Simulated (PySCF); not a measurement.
C2H6MgS, SMILES [CH3][Mg][S]C.

Geometry optimised at PBE-D3(BJ)/def2-SVP. The structure was generated by enumeration; whether it is a known compound was not checked. Other conformers were not sampled.

Computed with PBE-D3(BJ)/def2-SVP (PySCF).

Frequencies are harmonic and unscaled.

A small imaginary wavenumber (i) marks a very flat motion, where grid noise or a shallow saddle decides the sign.

Problem. Give all harmonic wavenumbers and intensities. (An estimate is asked for; the answer gives what the named calculation found.)

Solution. 
```json
[
 {"mode": "1", "ν (cm⁻¹)": "19i", "IR (km/mol)": "0.2", "moving atoms (share of kinetic energy)": "H 94 %"},
 {"mode": "2", "ν (cm⁻¹)": "46", "IR (km/mol)": "0.1", "moving atoms (share of kinetic energy)": "H 96 %"},
 {"mode": "3", "ν (cm⁻¹)": "73", "IR (km/mol)": "5.2", "moving atoms (share of kinetic energy)": "C 51 %, H 26 %, Mg 18 %"},
 {"mode": "4", "ν (cm⁻¹)": "120", "IR (km/mol)": "19.3", "moving atoms (share of kinetic energy)": "Mg 58 %, H 17 %, C 14 %, S 11 %"},
 {"mode": "5", "ν (cm⁻¹)": "161", "IR (km/mol)": "13.5", "moving atoms (share of kinetic energy)": "Mg 48 %, C 22 %, H 15 %, S 15 %"},
 {"mode": "6", "ν (cm⁻¹)": "339", "IR (km/mol)": "7.2", "moving atoms (share of kinetic energy)": "S 48 %, C 34 %, H 9 %, Mg 9 %"},
 {"mode": "7", "ν (cm⁻¹)": "565", "IR (km/mol)": "77.6", "moving atoms (share of kinetic energy)": "H 80 %, C 16 %"},
 {"mode": "8", "ν (cm⁻¹)": "570", "IR (km/mol)": "69.0", "moving atoms (share of kinetic energy)": "H 81 %, C 16 %"},
 {"mode": "9", "ν (cm⁻¹)": "587", "IR (km/mol)": "62.3", "moving atoms (share of kinetic energy)": "Mg 57 %, C 30 %, H 9 %"},
 {"mode": "10", "ν (cm⁻¹)": "687", "IR (km/mol)": "7.6", "moving atoms (share of kinetic energy)": "C 60 %, S 31 %, H 9 %"},
 {"mode": "11", "ν (cm⁻¹)": "916", "IR (km/mol)": "8.5", "moving atoms (share of kinetic energy)": "H 84 %, C 14 %"},
 {"mode": "12", "ν (cm⁻¹)": "929", "IR (km/mol)": "7.8", "moving atoms (share of kinetic energy)": "H 83 %, C 15 %"},
 {"mode": "13", "ν (cm⁻¹)": "1097", "IR (km/mol)": "1.8", "moving atoms (share of kinetic energy)": "H 83 %, C 17 %"},
 {"mode": "14", "ν (cm⁻¹)": "1282", "IR (km/mol)": "24.3", "moving atoms (share of kinetic energy)": "H 88 %, C 12 %"},
 {"mode": "15", "ν (cm⁻¹)": "1376", "IR (km/mol)": "0.0", "moving atoms (share of kinetic energy)": "H 95 %"},
 {"mode": "16", "ν (cm⁻¹)": "1376", "IR (km/mol)": "0.2", "moving atoms (share of kinetic energy)": "H 95 %"},
 {"mode": "17", "ν (cm⁻¹)": "1404", "IR (km/mol)": "5.8", "moving atoms (share of kinetic energy)": "H 95 %"},
 {"mode": "18", "ν (cm⁻¹)": "1409", "IR (km/mol)": "5.0", "moving atoms (share of kinetic energy)": "H 95 %"},
 {"mode": "19", "ν (cm⁻¹)": "2959", "IR (km/mol)": "15.1", "moving atoms (share of kinetic energy)": "H 97 %"},
 {"mode": "20", "ν (cm⁻¹)": "2973", "IR (km/mol)": "35.5", "moving atoms (share of kinetic energy)": "H 98 %"},
 {"mode": "21", "ν (cm⁻¹)": "3056", "IR (km/mol)": "7.4", "moving atoms (share of kinetic energy)": "H 91 %, C 9 %"},
 {"mode": "22", "ν (cm⁻¹)": "3058", "IR (km/mol)": "7.4", "moving atoms (share of kinetic energy)": "H 91 %, C 9 %"},
 {"mode": "23", "ν (cm⁻¹)": "3072", "IR (km/mol)": "5.1", "moving atoms (share of kinetic energy)": "H 90 %, C 10 %"},
 {"mode": "24", "ν (cm⁻¹)": "3078", "IR (km/mol)": "2.3", "moving atoms (share of kinetic energy)": "H 90 %, C 10 %"}
]
```
